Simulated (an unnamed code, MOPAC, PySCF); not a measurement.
Molecule: KCl (charge 0, singlet). SMILES: [Cl-].[K+]
Geometry: optimised at B3LYP-D3(BJ)/def2-TZVP (unnamed code).

Property: size of the dipole moment, in D. Conventions: 6-311+G** with 5d, 6d on Na to Ar in the unnamed code; no spin-orbit coupling; LANL2DZ with its own core potentials from Na on; non-relativistic; six Cartesian d functions in 6-31G* and its kin unless marked 5d. Ab initio and DFT rows: single points at B3LYP-D3(BJ) geometries (unnamed code). Semi-empirical rows: dipoles at the shared geometry.

| level | program | size of the dipole moment (D) |
|---|---|---|
| MNDO | MOPAC | 9.78 |
| SVWN5/6-31G* | unnamed code | 9.69 |
| PBE/6-311+G** | unnamed code | 10.35 |
| B3LYP/3-21G | unnamed code | 11.19 |
| B3LYP/6-31G | unnamed code | 10.23 |
| B3LYP/6-31G* with LANL2DZ past Ar | unnamed code | 11.20 |
| B3LYP/6-311+G** | unnamed code | 10.60 |
| PBE0/6-311+G** | unnamed code | 10.69 |
| M06-2X/6-31G* with LANL2DZ past Ar (5d) | PySCF | 11.60 |

No value to compare with is used here. The 9 habitual levels span 9.69 (SVWN5/6-31G*) to 11.60 D (M06-2X/6-31G* with LANL2DZ past Ar (5d)).

The levels are drawn from those run, B3LYP/6-31G* more often than the rest, none by its result; runs whose electronic state is in doubt are left out.
